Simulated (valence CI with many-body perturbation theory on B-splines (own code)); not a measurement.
# Level structure of Mc⁸³⁺

Method: valence CI with perturbative core correlation (CI+MBPT): four valence electrons over a frozen Dirac-Fock core [Ar] 3d10, a basis of 9 s, 9 p, 8 d, 6 f, 3 g, 1 h functions for each j, with the one-electron correlation potential Σ1 (screened to all orders), the two-electron term Σ2, the three-electron term Σ3, Breit, model QED; selected single and double excitations, second order for the rest, scaled by the run's own slope (own B-spline code, finite nucleus).

The last digits are not significant, and no measured levels were compared; by estimate large intervals hold to a few tenths of a per cent, small ones and those within an open d or f shell to about a per cent. The start configuration was taken from a lighter ion of the sequence.

Levels 1 to 33 of 33, with energies above the lowest level, (4s^2 4p1/2^2) J=0. "Leading %" is the weight of the configuration and term that name the level; weights of strongly mixed levels are sums over their largest components and can fall short, so below about 35 % the name and the second component can differ from the true leading terms, or belong to a minority configuration. In the jj column 3d3/2^4 stands for four electrons in 3d with j = 3/2. Lifetimes count E1, E2, E3, M1 and M2 decay at the calculated energies, and are blank where another channel may lead or the interval is too uncertain; long ones can be off by a factor of two.

| No. | Configuration | Term | J | E (eV) | Leading % | Lifetime | Second component | Leading jj |
| --- | --- | --- | --- | --- | --- | --- | --- | --- |
| 1 | 4s2 4p2 | 3P | 0 | 0.0 | 67 |  | 33 % 4s2 4p2 1S | 4s^2 4p1/2^2 (100 %) |
| 2 | 4s2 4p2 | 3P | 1 | 1114.5 | 100 | 142 ps |  | 4s^2 4p1/2 4p3/2 (100 %) |
| 3 | 4s2 4p2 | 1D | 2 | 1121.4 | 66 | 421 ps | 34 % 4s2 4p2 3P | 4s^2 4p1/2 4p3/2 (100 %) |
| 4 | 4s 4p3 | 3P° | 2 | 1332.1 | 49 | 10.4 ps | 24 % 4s 4p3 5S° | 4s 4p1/2^2 4p3/2 (99 %) |
| 5 | 4s 4p3 | 1P° | 1 | 1357.0 | 31 | 37.9 fs | 28 % 4s 4p3 3D° | 4s 4p1/2^2 4p3/2 (95 %) |
| 6 | 4s2 4p 4d | 3F° | 2 | 1421.2 | 75 | 13.0 ps | 20 % 4s2 4p 4d 1D° | 4s^2 4p1/2 4d3/2 (100 %) |
| 7 | 4s2 4p 4d | 3D° | 1 | 1457.6 | 48 | 12.6 fs | 31 % 4s2 4p 4d 1P° | 4s^2 4p1/2 4d3/2 (95 %) |
| 8 | 4s2 4p 4d | 3P° | 2 | 1634.4 | 48 | 343 fs | 35 % 4s2 4p 4d 3D° | 4s^2 4p1/2 4d5/2 (99 %) |
| 9 | 4s2 4p 4d | 3F° | 3 | 1637.1 | 47 | 403 fs | 31 % 4s2 4p 4d 1F° | 4s^2 4p1/2 4d5/2 (100 %) |
| 10 | 4s 4p2 4d | 3D | 1 | 1641.2 | 48 | 4.84 ps | 33 % 4s 4p2 4d 5F | 4s 4p1/2^2 4d3/2 (100 %) |
| 11 | 4s 4p2 4d | 3D | 2 | 1649.2 | 30 | 4.45 ps | 15 % 4s 4p2 4d 3F | 4s 4p1/2^2 4d3/2 (100 %) |
| 12 | 4s 4p2 4d | 3D | 3 | 1849.7 | 39 | 404 fs | 16 % 4s 4p2 4d 5D | 4s 4p1/2^2 4d5/2 (99 %) |
| 13 | 4s 4p2 4d | 3D | 2 | 1864.6 | 26 | 372 fs | 23 % 4s 4p2 4d 3F | 4s 4p1/2^2 4d5/2 (99 %) |
| 14 | 4s2 4p 4f | 3G | 3 | 1953.8 | 73 | 537 fs | 19 % 4s2 4p 4f 1F | 4s^2 4p1/2 4f5/2 (100 %) |
| 15 | 4s2 4p 4f | 3F | 2 | 1967.1 | 45 | 547 fs | 32 % 4s2 4p 4f 1D | 4s^2 4p1/2 4f5/2 (99 %) |
| 16 | 4s2 4p 4f | 3D | 3 | 2024.8 | 53 | 1.04 ps | 30 % 4s2 4p 4f 3F | 4s^2 4p1/2 4f7/2 (99 %) |
| 17 | 4s2 4p 4f | 3G | 4 | 2025.8 | 42 | 1.30 ps | 32 % 4s2 4p 4f 1G | 4s^2 4p1/2 4f7/2 (100 %) |
| 18 | 4s 4p2 4f | 3F° | 2 | 2174.5 | 47 | 448 fs | 30 % 4s 4p2 4f 5G° | 4s 4p1/2^2 4f5/2 (100 %) |
| 19 | 4s 4p2 4f | 3F° | 3 | 2178.1 | 30 | 518 fs | 15 % 4s 4p2 4f 3G° | 4s 4p1/2^2 4f5/2 (99 %) |
| 20 | 4s 4p2 4f | 3F° | 4 | 2241.9 | 40 | 1.19 ps | 17 % 4s 4p2 4f 5D° | 4s 4p1/2^2 4f7/2 (100 %) |
| 21 | 4s2 4p2 | 3P | 2 | 2242.9 | 66 | 16.5 ps | 34 % 4s2 4p2 1D | 4s^2 4p3/2^2 (99 %) |
| 22 | 4s 4p2 4f | 3F° | 3 | 2249.6 | 26 | 1.05 ps | 22 % 4s 4p2 4f 3G° | 4s 4p1/2^2 4f7/2 (99 %) |
| 23 | 4s2 4p2 | 1S | 0 | 2259.4 | 67 | 28.6 ps | 33 % 4s2 4p2 3P | 4s^2 4p3/2^2 (99 %) |
| 24 | 4s 4p3 | 3D° | 2 | 2435.6 | 50 | 97.7 fs | 48 % 4s 4p3 5S° | 4s 4p1/2 4p3/2^2 (99 %) |
| 25 | 4s 4p3 | 3D° | 3 | 2453.6 | 98 | 114 fs |  | 4s 4p1/2 4p3/2^2 (98 %) |
| 26 | 4s 4p3 | 3P° | 0 | 2462.3 | 95 | 50.4 fs | 4 % 4s2 4p 4d 3P° | 4s 4p1/2 4p3/2^2 (95 %) |
| 27 | 4s 4p3 | 3P° | 1 | 2478.6 | 34 | 27.1 fs | 26 % 4s 4p3 3S° | 4s 4p1/2 4p3/2^2 (96 %) |
| 28 | 4s 4p3 | 1D° | 2 | 2479.2 | 72 | 21.6 fs | 14 % 4s 4p3 3D° | 4s 4p1/2 4p3/2^2 (93 %) |
| 29 | 4s 4p3 | 3P° | 1 | 2482.3 | 33 | 18.6 fs | 28 % 4s 4p3 3S° | 4s 4p1/2 4p3/2^2 (99 %) |
| 30 | 4s2 4p 4d | 3D° | 2 | 2566.3 | 49 | 14.2 fs | 20 % 4s2 4p 4d 1D° | 4s^2 4p3/2 4d3/2 (92 %) |
| 31 | 4s2 4p 4d | 3F° | 3 | 2568.8 | 51 | 22.0 fs | 38 % 4s2 4p 4d 1F° | 4s^2 4p3/2 4d3/2 (98 %) |
| 32 | 4s2 4p 4d | 3P° | 0 | 2570.2 | 95 | 17.7 fs | 4 % 4s 4p3 3P° | 4s^2 4p3/2 4d3/2 (95 %) |
| 33 | 4s2 4p 4d | 3P° | 1 | 2570.4 | 53 | 16.9 fs | 37 % 4s2 4p 4d 3D° | 4s^2 4p3/2 4d3/2 (96 %) |

The ionisation energy to 4s2 4p 2P°_1/2 of the next ion comes out as 8305.2 eV. All 33 levels together are meant to be complete up to 2671.5 eV.

The calculation behind this took 38 s of wall time on one thread of Arm Neoverse V2. The host was shared, so the time is rough.
